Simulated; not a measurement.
Reactions of CH7BOSi (`OBC[SiH3]`).

Computed with an electronic-structure code on PBE0-D4/def2-TZVP structures; ΔE is electronic, products minus reactants. CCSD(T)/CBS adds triple-zeta CCSD(T) − MP2 to the extrapolated MP2 energy (def2 sets, frozen cores). This one scheme is used for every species. Functionals use def2-TZVPP. Triplets are unrestricted, without spin–orbit coupling. Each species was taken in one conformer, which may not be the lowest.

| reaction | MP2/CBS(def2) (eV) | ωB97X-V (eV) | r2SCAN-D4 (eV) | PBE-D4 (eV) |
| --- | --- | --- | --- | --- |
| `OBC[SiH3]` + `CCO` → `CCOBO` + `C[SiH3]` | -1.29 | -1.31 | -1.32 | -1.25 |
| `OBC[SiH3]` → `[CH2]` (triplet) + `OB[SiH3]` | 5.59 | 5.45 | 5.15 | 5.36 |
| `OBC[SiH3]` → `BOC[SiH3]` | 1.41 | 1.27 | 1.36 | 1.30 |
| `OBC[SiH3]` → `BC(O)[SiH3]` | 2.77 | 2.64 | 2.65 | 2.53 |
| `OBC[SiH3]` → `CB(O)[SiH3]` | 0.39 | 0.30 | 0.28 | 0.20 |
| `OBC[SiH3]` + `CBS` → `CBS[SiH3]` + `CBO` | -0.49 | -0.44 | -0.45 | -0.45 |
| `OBC[SiH3]` + H₂ → `CBO` + SiH₄ | -0.07 | -0.18 | -0.12 | -0.12 |
| `OBC[SiH3]` → `C[SiH2]BO` | 0.52 | 0.44 | 0.46 | 0.39 |
| `OBC[SiH3]` + `[NH2][AlH2]` → `OB[NH][AlH2]` + `C[SiH3]` | -0.89 | -0.89 | -0.90 | -0.86 |
| `OBC[SiH3]` + `N[SiH3]` → `OBN[SiH3]` + `C[SiH3]` | -1.07 | -1.06 | -1.07 | -1.03 |

Give the CCSD(T)/CBS values in the same order. (Best estimate.)

Computed: -1.29, 5.37, 1.33, 2.70, 0.32, -0.46, -0.14, 0.46, -0.89, -1.06 eV.

Largest T1 diagnostic: 0.014, for `OB[SiH3]`.

Wall times of runs on species here (2 to 12 atoms): PBE-D4/def2-TZVPP single point (19 runs), 0.1 to 4 s each; PBE0-D4/def2-TZVP vibrational analysis (18 runs), 0.15 s to 3.4 min each. They ran on 2 to 4 threads of various AMD EPYC, Arm Neoverse and Intel Xeon processors (where recorded). Some hosts were shared, so the times are rough. The program was a development build.
